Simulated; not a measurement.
Born–Oppenheimer molecular dynamics of F2GeH6Si (10 atoms, charge 0, multiplicity 1). It starts at the highest image of a converged band. Of that band: Neighbouring images differ by up to 2.5 eV, so the band resolves the path poorly. A vibrational analysis at the climbing image gives one clearly imaginary mode, 1390i cm⁻¹: a first-order saddle point.

These are results of an electronic-structure code, RKS PBE/def2-SVP, not measurements.

```
ensemble                      : NVE (velocity Verlet)
time step                     : 0.5 fs
steps asked                   : 200
starting velocities drawn for : 100 K
seed                          : 9285
```

First frame:

```xyz
10
Properties=species:S:1:pos:R:3
Ge -0.149 -0.151 0.012
H 0.350 -0.642 1.652
F 1.235 0.925 0.035
F -1.030 0.832 -1.207
H -0.044 -1.573 -0.552
Si -2.595 0.194 1.047
H -3.421 -0.465 -0.016
H -2.970 -0.386 2.391
H -2.778 1.681 1.076
H -0.799 -0.270 1.548
```

Problem. What does the run give?

Solution. The run went to its last step.

```yaml
steps_done: 200
time_covered: 100 fs
mean_temperature_over_the_second_half: 2132 K
spread_of_the_potential_energy_over_the_second_half: 16.3 meV per atom
mean_potential_energy_of_the_second_half_above_the_start: -210.2 meV per atom
```

The conserved energy stayed within 0.17 meV per atom of its start (net change 0.066 meV per atom), so the integration is sound. The kinetic energy rose, since the run started high on the potential surface and went downhill. It ends in pieces (F2GeH2 + H4Si), so much of that is their flight and rotation, not heat. A run of 0.1 ps of so small a system gives no equilibrium averages. The orbitals stay closed-shell, which can raise the energy where a bond breaks towards radicals; this wasn't checked here.

Problem. What happens to the structure?

Solution. Between its relaxed ends the band would form Ge1–Si6, H2–H10 and break Ge1–H2, Si6–H10. These pairs go: Ge1–Si6 2.68 → 4.81 Å, H2–H10 1.21 → 5.70 Å, Ge1–H2 1.78 → 1.67 Å, Si6–H10 1.92 → 1.42 Å. In the last frame they stand as before the step (other bonds may differ from the relaxed reactants and products). Also parted: Ge1–H10 1.67 → 5.01 Å. It ends as F2GeH2 + H4Si. Pairs count as bonded within 1.25 times the sum of covalent radii (0.12 Å more for H–H). The details hang on the random start.

Problem. How do temperature and energy run in time?

Solution. 
```tsv
time (fs)	T (K)	potential energy less start (eV)	conserved less start (meV/atom)
0	100	0.000	0.00
5	63	0.039	0.02
10	42	0.060	0.02
15	111	-0.012	0.03
20	444	-0.357	-0.08
25	497	-0.411	-0.02
30	719	-0.640	0.01
35	976	-0.906	-0.05
40	1192	-1.129	-0.06
45	1405	-1.349	0.02
50	1819	-1.778	-0.06
55	2052	-2.019	-0.01
60	2204	-2.175	0.02
65	2194	-2.167	-0.09
70	1895	-1.856	0.04
75	2021	-1.986	0.03
80	2403	-2.383	-0.13
85	2206	-2.177	0.05
90	2327	-2.304	-0.11
95	2112	-2.081	-0.05
100	1919	-1.880	0.07
```

Time of the run: 3.5 min on 4 threads of Arm Neoverse V1, with other jobs on the host, peak memory 0.17 GiB.
